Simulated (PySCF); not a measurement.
Isomers of C7H8O2P2.

All values: PBE0/pcSseg-1 (PySCF) at GFN2-xTB geometries, gas phase, one conformer each.

Question: Rank by the lowest IAO charge on any atom, highest value first.
A. `[CH3:1][O:2][c:3]1[cH:4][p:5][cH:6][p:7][c:8]1[C:9]([CH3:10])=[O:11]` with C1–O2–C3–C4 -1°, P7–C8–C9–C10 179°
B. `[CH3:1][O:2][C:3](=[O:4])[c:5]1[cH:6][p:7][c:8]([CH3:9])[p:10][cH:11]1` with C1–O2–C3–O4 0°, O2–C3–C5–C6 3°
C. `[CH3:1][O:2][C:3](=[O:4])[c:5]1[p:6][cH:7][c:8]([CH3:9])[cH:10][p:11]1` with C1–O2–C3–O4 0°, O2–C3–C5–P6 179°
D. `[CH3:1][O:2][C:3](=[O:4])[c:5]1[cH:6][p:7][cH:8][p:9][c:10]1[CH3:11]` with C1–O2–C3–O4 0°, O2–C3–C5–C6 57°

Answer: B (-0.464 e), C (-0.535 e), D (-0.625 e), A (-0.664 e).

Question: Rank by HOMO energy, lowest first.
A. `[CH3:1][O:2][C:3](=[O:4])[c:5]1[cH:6][p:7][cH:8][p:9][c:10]1[CH3:11]` with C1–O2–C3–O4 0°, O2–C3–C5–C6 57°
B. `[CH3:1][O:2][C:3](=[O:4])[c:5]1[p:6][cH:7][c:8]([CH3:9])[cH:10][p:11]1` with C1–O2–C3–O4 0°, O2–C3–C5–P6 179°
C. `[CH3:1][O:2][c:3]1[cH:4][p:5][cH:6][p:7][c:8]1[C:9]([CH3:10])=[O:11]` with C1–O2–C3–C4 -1°, P7–C8–C9–C10 179°

Answer: B (-7.42 eV), A (-7.23 eV), C (-6.87 eV).

All values together:

| SMILES | μ (D) | HOMO (eV) | LUMO (eV) | lowest IAO charge (e) | highest IAO charge (e) | lowest Hirshfeld charge (e) | highest Hirshfeld charge (e) |
| --- | --- | --- | --- | --- | --- | --- | --- |
| COC(=O)c1ccpc(C)p1 | 1.41 | -7.41 | -2.64 | -0.464 (O) | +0.510 (C) | -0.250 (O) | +0.194 (C) |
| COC(=O)c1cpc(C)pc1 | 1.76 | -7.45 | -2.26 | -0.464 (O) | +0.509 (C) | -0.244 (O) | +0.208 (C) |
| COc1cpcpc1C(C)=O | 5.11 | -6.87 | -2.72 | -0.664 (C) | +0.518 (P) | -0.234 (O) | +0.153 (P) |
| COC(=O)c1pccc(C)p1 | 3.13 | -7.18 | -2.47 | -0.524 (C) | +0.511 (C) | -0.257 (O) | +0.181 (C) |
| COC(=O)c1pcc(C)cp1 | 3.01 | -7.42 | -2.41 | -0.535 (C) | +0.510 (C) | -0.259 (O) | +0.180 (C) |
| COC(=O)c1cpcpc1C | 2.17 | -7.23 | -2.10 | -0.625 (C) | +0.511 (C) | -0.238 (O) | +0.214 (C) |

Conformers: `[CH3:1][O:2][C:3](=[O:4])[c:5]1[cH:6][cH:7][p:8][c:9]([CH3:10])[p:11]1` with C1–O2–C3–O4 1°, O2–C3–C5–C6 -179°; `[CH3:1][O:2][C:3](=[O:4])[c:5]1[cH:6][p:7][c:8]([CH3:9])[p:10][cH:11]1` with C1–O2–C3–O4 0°, O2–C3–C5–C6 3°; `[CH3:1][O:2][c:3]1[cH:4][p:5][cH:6][p:7][c:8]1[C:9]([CH3:10])=[O:11]` with C1–O2–C3–C4 -1°, P7–C8–C9–C10 179°; `[CH3:1][O:2][C:3](=[O:4])[c:5]1[p:6][cH:7][cH:8][c:9]([CH3:10])[p:11]1` with C1–O2–C3–O4 1°, O2–C3–C5–P6 179°; `[CH3:1][O:2][C:3](=[O:4])[c:5]1[p:6][cH:7][c:8]([CH3:9])[cH:10][p:11]1` with C1–O2–C3–O4 0°, O2–C3–C5–P6 179°; `[CH3:1][O:2][C:3](=[O:4])[c:5]1[cH:6][p:7][cH:8][p:9][c:10]1[CH3:11]` with C1–O2–C3–O4 0°, O2–C3–C5–C6 57°.

Time and hardware: 6 timed runs behind this (PBE0/pcSseg-1 NMR shielding; inputs of 19 atoms) took 30 to 67 s of wall time each (median 57 s), on one thread of Arm Neoverse V1 or Arm Neoverse V2 (where recorded). Some hosts were shared with other jobs, which can slow a run.
